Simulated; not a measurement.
`CC(C)[CH2][AlH2]` + `CCC(C)C` → `CC(C)CCC(C)C` + `[CH3][AlH2]`  (formal exchange of groups at a C–C bond)

Calculated with an electronic-structure code (gas phase, PBE0-D4/def2-TZVP geometries, no zero-point term in ΔE). CCSD(T)/CBS is the MP2 limit (def2-TZVPP, def2-QZVPP) plus CCSD(T) − MP2 in def2-TZVPP, frozen cores. This one scheme is used for every species. DFT in def2-TZVPP. Each species was taken in one conformer, which may not be the lowest.

Q: Is it downhill or uphill in electronic energy at CCSD(T)/CBS, and by how much? (Estimate.)

A: The calculation gave: Downhill: ΔE = -3.4 kcal/mol.

Q: What do these levels give: revPBE-D4, B97M-V, r2SCAN0-D4, ωB97M-V, PBE, CCSD(T)/def2-SVP? (Best estimate.)

A: Computed: revPBE-D4 -2.5, B97M-V -3.5, r2SCAN0-D4 -3.3, ωB97M-V -3.3, PBE -2.2, CCSD(T)/def2-SVP -3.1 kcal/mol.

Largest T1 diagnostic among the species: 0.009.

Leaving LDA and LC-ωPBE aside and taking each functional with its dispersion term where it has one, the values, not all of them listed here, spread over 1.0 kcal/mol, from B97M-V to PBE-D4. LDA lies −0.7 kcal/mol from PBE without D4.

Wall times of runs on species here (7 to 26 atoms): revPBE-D4/def2-TZVPP single point (4 runs), 1.4 to 23 s each on 2 to 6 threads, plus one NVIDIA H100 GPU for 2 of the runs; CCSD(T)/def2-QZVPP single point, 6.2 min on 2 threads. The processor was AMD EPYC 7R13 (where recorded). Some hosts and some GPUs were shared, and the program was a development build.
